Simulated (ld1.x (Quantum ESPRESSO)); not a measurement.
# copper PAW: all-electron and pseudo phase curves

Cu, PAW, made with ld1.x (Quantum ESPRESSO) 7.5 (Wu–Cohen, scalar-relativistic). Core [Ne] 3s2, reference 3p6 3d9.5 4s0 4p0 (charge +1.5). Waves: 4s (bound, empty): rcut 1.70, rcutus 2.35 bohr; 4s channel at 2.2 Ry: rcut 1.70, rcutus 2.35 bohr; 3p (bound): rcut 1.15, rcutus 1.50 bohr; 4p (bound, empty): rcut 1.15, rcutus 1.50 bohr; 3d (bound): rcut 0.55, rcutus 0.70 bohr; 3d channel at -1.25 Ry: rcut 0.55, rcutus 0.70 bohr. Local part: all-electron potential smoothed inside 1.40 bohr (lloc = -1). Core correction: Bessel-smoothed model core, default radius (core density twice the valence density). Augmentation charge: PSQ, inside the norm-conserving radii.

The phase is arctan(r·u′/u) with u = r·R(r), unwrapped; energies in Ry, scanned from -9 to 5 Ry. A pole is an energy at which the radial function vanishes at the test radius. The pseudo phase is shifted by a multiple of π to meet the all-electron one at the reference energy, and phase errors are pseudo minus all-electron; the curves can meet again beyond the range given. Levels narrower than the energy grid can be missing from the lists of poles. n/a: not evaluated, since a narrow level or a reset projector energy made the automatic matching unsafe.

Task: For each channel, where are the poles, and over which energies does the pseudopotential scatter like the atom?

Result:

| channel | radius (bohr) | reference energy (Ry) | poles, all-electron | poles, pseudo | unbroken range about the reference energy with phases within 0.05 rad | phase error 1 Ry above the reference energy (rad) |
| --- | --- | --- | --- | --- | --- | --- |
| s | 2.56 | -1.23 | 0.23 | 0.21 | below 1.4 | -0.002 |
| p | 2.56 | -0.77 | 1.30 | 1.29 | n/a | n/a |
| d | 2.56 | -1.56 | -1.47, 3.26 | -1.47, 3.25 | the whole range | -0.000 |

Phases in the d channel:

| E (Ry) | all-electron | pseudo |
| --- | --- | --- |
| -9.00 | 1.436 | 1.436 |
| -8.52 | 1.432 | 1.432 |
| -8.04 | 1.428 | 1.428 |
| -7.56 | 1.423 | 1.423 |
| -7.08 | 1.418 | 1.418 |
| -6.60 | 1.412 | 1.412 |
| -6.12 | 1.405 | 1.405 |
| -5.64 | 1.397 | 1.397 |
| -5.16 | 1.389 | 1.389 |
| -4.68 | 1.378 | 1.378 |
| -4.20 | 1.366 | 1.366 |
| -3.72 | 1.350 | 1.350 |
| -3.24 | 1.330 | 1.330 |
| -2.76 | 1.301 | 1.301 |
| -2.28 | 1.251 | 1.251 |
| -1.80 | 1.056 | 1.056 |
| -1.32 | -1.746 | -1.746 |
| -0.84 | -1.904 | -1.904 |
| -0.36 | -2.038 | -2.038 |
| 0.12 | -2.286 | -2.287 |
| 0.60 | -2.930 | -2.933 |
| 1.08 | -3.907 | -3.910 |
| 1.56 | -4.346 | -4.347 |
| 2.04 | -4.525 | -4.526 |
| 2.52 | -4.621 | -4.622 |
| 3.00 | -4.685 | -4.686 |
| 3.48 | -4.734 | -4.735 |
| 3.96 | -4.779 | -4.780 |
| 4.44 | -4.824 | -4.826 |
| 4.92 | -4.879 | -4.881 |

Cost: the run behind this took 1.4 s (wall time) on one thread (processor not recorded).
